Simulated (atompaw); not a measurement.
Building the PAW (atompaw) potential for manganese (PBE, scalar-relativistic).

The input file (atompaw 4.2.0.5):

```
Mn 25
GGA-PBE scalarrelativistic loggrid 1500 logderivrange -8 5 326
4 4 3 0 0 0
4 1 0
3 2 5
0 0 0
c
c
v
v
c
v
v
v
2
1.60 1.45 1.25 0.90
n
n
y
1.65
n
custom rrkj vanderbiltortho besselshape
3 0 troulliermartins
1.45
1.60
1.05
1.40
1.60
1.60
PWSCFOUT
UPFDX 0.0125d0 UPFXMIN -7.d0 UPFZMESH 25.d0
END
```

Command:

```bash
atompaw < Mn.input > Mn.log
```

The program printed (summary file):

```
Completed calculations for Mn (AE)

 Exchange-correlation type: GGA, Perdew-Burke-Ernzerhof

 Radial integration grid is logarithmic
 r0 =   3.3078265E-04 h =   8.2695663E-03   n =      1500 rmax =   8.0000000E+01

 Scalar relativistic calculation

 AEatom converged in  43 iterations
   nz     =  25.00
   delta  =       6.907566811959E-16

 All Electron Orbital energies:
  n  l      occupancy      energy
  1  0      2.0000000E+00 -4.7256315E+02
  2  0      2.0000000E+00 -5.4679200E+01
  3  0      2.0000000E+00 -6.3120229E+00
  4  0      2.0000000E+00 -3.7537475E-01
  2  1      6.0000000E+00 -4.6318020E+01
  3  1      6.0000000E+00 -4.0125296E+00
  4  1      0.0000000E+00 -1.0071864E-01
  3  2      5.0000000E+00 -4.9766622E-01

 Total energy
   Total                    :    -2316.59157171056540

 ---
 Completed calculations for Mn (SC)

 Exchange-correlation type: GGA, Perdew-Burke-Ernzerhof

 Radial integration grid is logarithmic
 r0 =   3.3078265E-04 h =   8.2695663E-03   n =      1500 rmax =   8.0000000E+01

 Scalar relativistic calculation

 SCatom converged in   3 iterations
   nz     =  25.00
   delta  =       3.998263115172E-17

 Valence Electron Orbital energies:
  n  l      occupancy      energy
   3  0      2.0000000E+00 -6.3120229E+00
   4  0      2.0000000E+00 -3.7537475E-01
   3  1      6.0000000E+00 -4.0125296E+00
   4  1      0.0000000E+00 -1.0071864E-01
   3  2      5.0000000E+00 -4.9766622E-01

 Total energy
   Total                    :    -2316.59157169902801
   Valence                  :     -285.83397662719699

 PAW parameters:
       lmax =            2
         rc =    1.6005051193834015
        irc =         1027
   rc_shape =    1.4613115703434025
    rc_vloc =    1.2591612742551856
    rc_core =   0.90443955332493386
   Vloc: Norm-conserving Troullier-Martins with l= 3;e=   0.0000E+00
   Projector type: RRKJ pseudization + Vanderbilt ortho.
   Bessel compensation charge shape zeroed at   1.4613E+00

 Number of basis functions     6
 No.   n  nodes  l      Energy         Cp coeff         Occ
  1    3    2    0   -0.6312023E+01 -0.9425134E+00  0.2000000E+01
  2    4    3    0   -0.3753747E+00 -0.2080727E+01  0.2000000E+01
  3    3    1    1   -0.4012530E+01 -0.1677267E+01  0.6000000E+01
  4    4    2    1   -0.1007186E+00 -0.2495278E+02  0.0000000E+00
  5    3    0    2   -0.4976662E+00 -0.1768027E+01  0.5000000E+01
  6  999    1    2    0.1650000E+01 -0.1033946E+00  0.0000000E+00

 Eigenvalues of overlap operator (in the basis of projectors):
    1        4.41498533E-02
    2        1.53522976E-01
    3        4.70582169E-01
    4        2.17390632E+01
    5        3.88298572E+01
    6        1.29728747E+02

 Orbital leakage outside PAW augmentation regions
   orb  is_core?  %out_of_sphere
   1 0    T           0.00
   2 0    T           0.00
   3 0    F           2.53
   4 0    F          93.45
   2 1    T           0.00
   3 1    F           4.91
   4 1    F          97.93
   3 2    F          22.80

 Summary of PAW energies
   Total valence energy     :   -285.82139704788165
   Smooth energy            :     47.15413430953232
   One center               :   -332.97553135741396
   Smooth kinetic           :     78.03036207336429
   Vloc energy              :    -38.96601856350393
   Smooth exch-corr         :    -21.32756974147410
   One-center xc            :    -82.51597176232538
```

The run took about 5.1 s on one core of a shared server CPU.
